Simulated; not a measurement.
input.yaml

```yaml
crystal:
  periodic: [false, false, false]
  atoms:
    - { symbol: B, position_ang: [-0.062555, 0.485764, 0.03919] }
    - { symbol: Cl, position_ang: [-0.598448, 0.746006, 1.763746] }
    - { symbol: Cl, position_ang: [1.57016, 0.881808, -0.443913] }
    - { symbol: F, position_ang: [-0.987395, 0.248301, -0.860867] }
    - { symbol: "N", position_ang: [0.347514, -2.062659, 0.923697] }
    - { symbol: H, position_ang: [0.030914, -2.890707, 0.430914] }
    - { symbol: C, position_ang: [1.670394, -2.226806, 1.501627] }
    - { symbol: H, position_ang: [1.801058, -3.149393, 2.093256] }
    - { symbol: H, position_ang: [2.427015, -2.216634, 0.704387] }
    - { symbol: H, position_ang: [1.874655, -1.368692, 2.155953] }
    - { symbol: H, position_ang: [-0.346913, -1.818588, 1.65021] }
basis:
  gaussian: { orbitals: "6-31G*" }
hamiltonian:
  xc: pbe0
  dispersion: d4
relax:
  f_tol: 0.03
  max_steps: 50
output:
  orbitals: {}
```

Launched with:

```bash
$ dft run input.yaml --threads 2 --pin off --max-ram 3072MiB --backend cpu --events-out ev --progress --plain --runs-dir out
```

Hardware: 2 threads of AMD EPYC 7R43 64-Core Processor (Zen 3), on a shared host.

Task: Roughly how long does this run take, and how much memory?

Result: 47 s, with a peak of 0.27 GiB, for 10 ionic steps.
